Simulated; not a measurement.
Q: Th57+, configuration [Ar] 3d10 4s2 4p3. Method: Dirac Kohn-Sham, LDA (Slater exchange, Perdew-Wang correlation), spin-unpolarised, spherical densities, finite nucleus; open shells fill j = l - 1/2 first; Fermi nuclear charge, rms radius 5.7848 fm; computed with a radial shooting solver on a logarithmic mesh with Libxc functionals. Some entries of the table are withheld. Estimate them.

| orbital | occ. | eigenvalue (eV) | r(max) (bohr) |
|---|---|---|---|
| 1s1/2 | 2 | -112882.1 | 0.008460 |
| 2s1/2 | 2 | -23563.93 | 0.05021 |
| 2p1/2 | 2 | -22861.26 | 0.03599 |
| 2p3/2 | 4 | -19421.09 | 0.04465 |
| 3s1/2 | 2 | -8192.475 | 0.1404 |
| 3p1/2 | 2 | -7879.178 | (1) |
| 3p3/2 | 4 | -7059.778 | (2) |
| 3d3/2 | 4 | -6568.010 | 0.1125 |
| 3d5/2 | 6 | -6396.990 | 0.1170 |
| 4s1/2 | 2 | (3) | 0.2957 |
| 4p1/2 | 2 | -3843.874 | 0.2896 |
| 4p3/2 | 1 | -3562.138 | 0.3154 |
| 4d3/2 | 0 | (4) | (5) |
| 4d5/2 | 0 | (6) | (7) |
| 5s1/2 | 0 | -2347.140 | 0.5188 |

A: 
(1) 3p1/2 r(max) (bohr): 0.1299
(2) 3p3/2 r(max) (bohr): 0.1467
(3) 4s1/2 eigenvalue (eV): -3982.313
(4) 4d3/2 eigenvalue (eV): -3351.593
(5) 4d3/2 r(max) (bohr): 0.2967
(6) 4d5/2 eigenvalue (eV): -3292.200
(7) 4d5/2 r(max) (bohr): 0.3036

The calculation behind this took 0.08 s of wall time on one thread (processor not recorded).
